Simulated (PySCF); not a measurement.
## Static response to an electric field

Species: C₆H₄O.
Geometry (GFN2-xTB, Å), atoms numbered from 1 in this order:
```xyz
11
C6H4O angstrom
C      2.8047    0.8712   -0.1634
C      1.6825    0.4592   -0.0330
C      0.3556    0.0462    0.1185
C     -0.2894   -1.1395    0.1767
C     -1.6670   -0.5505    0.3520
C     -0.9232    0.7994    0.2831
O     -1.2549    1.9436    0.3393
H      3.7894    1.2145   -0.2786
H      0.0400   -2.1606    0.1202
H     -2.1589   -0.7531    1.3035
H     -2.3733   -0.7276   -0.4592
```

Level: PBE0/def2-SVPD (PySCF), static field, nuclei fixed, core orbitals frozen in the response. The polarisability tensor in these axes (au):

```
x   99.53 13.38 -6.53
y   13.38 73.51 -1.15
z   -6.53 -1.15 44.25
```

Task: Diagonalise the tensor; give its mean and Δα, where Δα² is half the sum of the squared differences of the eigenvalues.

Result: Principal values 43.48, 67.94 and 105.86 au; mean 72.43 au = 10.73 Å³ = 11.94 × 10⁻⁴⁰ C²·m²/J; Δα = 54.44 au (75 % of the mean).

Task: What is the dipole moment, and where does it point?

Result: (0.76, -3.31, -0.14) D, 3.40 D in size, pointing from the negative to the positive side. Measured along this direction, the outermost atoms are O7 at the negative end and H9 at the positive end.

Task: Find the Langevin capture rate constant for H3O+ (19.018 u) meeting this molecule (92.026 u), k = 2.342 × 10⁻⁹ cm³/s × √(α in Å³ / reduced mass in u).

Result: The reduced mass is 15.76 u, so k = 1.93 × 10⁻⁹ cm³/s. The formula leaves out the permanent dipole, which adds to the capture rate.

Task: What would n − 1 = 2πNα be for an ideal gas of these molecules at 400 K and 1 atm, electronic part alone?

Result: N = p/kT = 1.8347 × 10¹⁹ cm⁻³, so n − 1 = 2π × N × 10.73 × 10⁻²⁴ cm³ = 1237 × 10⁻⁶ at long wavelengths.

Task: Sum over states: ᾱ = Σ f/ω², ω in Eh. What share falls to these 6 lowest TDDFT singlets (eV, f)? 3.77, 0.0000; 4.95, 0.1272; 5.07, 0.0000; 5.67, 0.0008; 6.08, 0.0720; 6.23, 0.0000.

Result: They add up to 5.31 au, 7.3 % of the 72.43 au; the largest single term is 3.84 au, from the state at 4.95 eV. Terms in order: 0.00, 3.84, 0.00, 0.02, 1.44, 0.00 au. Higher excitations give the rest. The strengths listed sum to 0.200.

Task: What depolarisation ratio follows for Rayleigh scattering of linearly polarised light, taking the static tensor?

Result: ρ = 3Δα²/(45ᾱ² + 4Δα²) = 8892.5/(236075 + 11856.7) = 0.0359.

Task: How large is μ²/3kT at 250 K beside α?

Result: In Gaussian units μ²/3kT = 111.83 Å³ against 10.73 Å³, a ratio of 10.42; the Debye molar polarisation (4π/3)N_A(α + μ²/3kT) is 309.2 cm³/mol, leaving out the vibrational part.

Geometry: GFN2-xTB; no solvent, vibrations or thermal averaging.

Timing: the TDDFT PBE0/def2-SVPD run behind this (11 atoms in its input) took 17 s of wall time on one thread of Intel Xeon Platinum 8488C, with a peak memory of 0.73 GiB. The host was shared, so the time is rough.
